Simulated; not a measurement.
Consider the cleavage of the Si–Si bond: `CS[SiH2][SiH3]` + `BO` → `BO[SiH2]SC` + SiH₄.

Gas-phase electronic energies from the program, PBE0-D4/def2-TZVP geometries. CBS: MP2 limit from def2 TZ/QZ plus the TZ coupled-cluster correction, frozen cores. This one scheme is used for every species. Functionals use def2-TZVPP. B3LYP here is the variant with VWN-RPA as its local correlation; programs differ in this. Each species was taken in one conformer, which may not be the lowest.

Is it downhill or uphill in electronic energy at CCSD(T)/CBS, and by how much? (Estimate.)

Computed: Downhill: ΔE = -90.0 kJ/mol.

What do these levels give: B3LYP-D4, ωB97M-V, PBE, PBE0, B3LYP, CCSD/def2-TZVPP, HF/def2-QZVPP, MP2/def2-QZVPP, SCS-MP2/def2-QZVPP, HF/CBS(def2), MP2/CBS(def2), CCSD/CBS(def2)? (An estimate is asked.)

The program gave: B3LYP-D4 -90.4, ωB97M-V -93.6, PBE -65.5, PBE0 -72.1, B3LYP -90.0, CCSD/def2-TZVPP -93.4, HF/def2-QZVPP -114.4, MP2/def2-QZVPP -97.1, SCS-MP2/def2-QZVPP -100.8, HF/CBS(def2) -114.7, MP2/CBS(def2) -96.0, CCSD/CBS(def2) -92.7 kJ/mol.

Largest T1 diagnostic among the species: 0.014.

In def2-TZVPP, CCSD(T) changes the Hartree–Fock value by +21.5 kJ/mol (the triples alone add +2.6 kJ/mol) and MP2 changes it by +15.5 kJ/mol. From PBE to PBE0 (25 % exact exchange), in def2-TZVPP and without D4, ΔE moves by −6.6 kJ/mol.

Wall times of runs on species here (5 to 12 atoms): PBE0-D4/def2-TZVPP single point (4 runs), 0.45 to 6 s each; wB97M-V/def2-TZVPP single point (4 runs), 2.2 to 21 s each; PBE0-D4/def2-TZVP relaxation (4 runs), 2 to 66 s each; CCSD(T)/def2-TZVPP single point (4 runs), 1 s to 5.4 min each. They ran on 2 to 4 threads of Arm Neoverse N1 or Arm Neoverse V1 (where recorded). Some hosts were shared with other jobs. The program was a development build.
